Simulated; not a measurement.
All-electron atom: the bohrium ion Bh3+ in [Rn] 5f14 6d4 (the NIST ground configuration). Calculated with a radial shooting solver on a logarithmic mesh with Libxc functionals: non-relativistic Kohn-Sham, LDA (Slater exchange, Perdew-Zunger correlation), spin-polarised, spherical densities, point nucleus; open shells are filled with parallel spins first (spin-orbit coupling, left out, can overturn this in heavy ions); relativity is left out, which matters for an element this heavy.

Normalised radial functions P(r) = r R(r), r in bohr:

```
   r/bohr * 6s up, o 5f down, + 6d down (the largest magnitude, 1.25, reaches the edge; | marks zero, & curves that meet)
 0.001815                             &*
 0.002841                             & *
 0.004483                             &  *
 0.007016                             &  *
  0.01098                             & *
  0.01733                             &
  0.02712                          *  o+
  0.04245                        *    |o +
  0.06697                             *   &
   0.1048                             |  +   * o
   0.1641                          + *|              o
   0.2589                     *  +    |        o
   0.4051                 o           |    +   *
   0.6341  o                          |     *+
        1         *o         +        |
    1.566           &           o     |
    2.451                 +       *  o|
    3.867                          +  &
    6.053                             &
```

6s up: eigenvalue -87.711 eV, 5 radial nodes at r = 0.0179, 0.0655, 0.159, 0.334, 0.696 bohr, <r> = 1.30 bohr, 90 % of the charge inside 1.83 bohr. 5f down: eigenvalue -79.073 eV, 1 radial node at r = 0.321 bohr, <r> = 0.785 bohr, 90 % of the charge inside 1.19 bohr. 6d down (empty): eigenvalue -31.236 eV, 3 radial nodes at r = 0.130, 0.330, 0.785 bohr, <r> = 1.85 bohr, 90 % of the charge inside 2.75 bohr.

Run time: the calculation behind this took 0.31 s of wall time on one thread (processor not recorded).
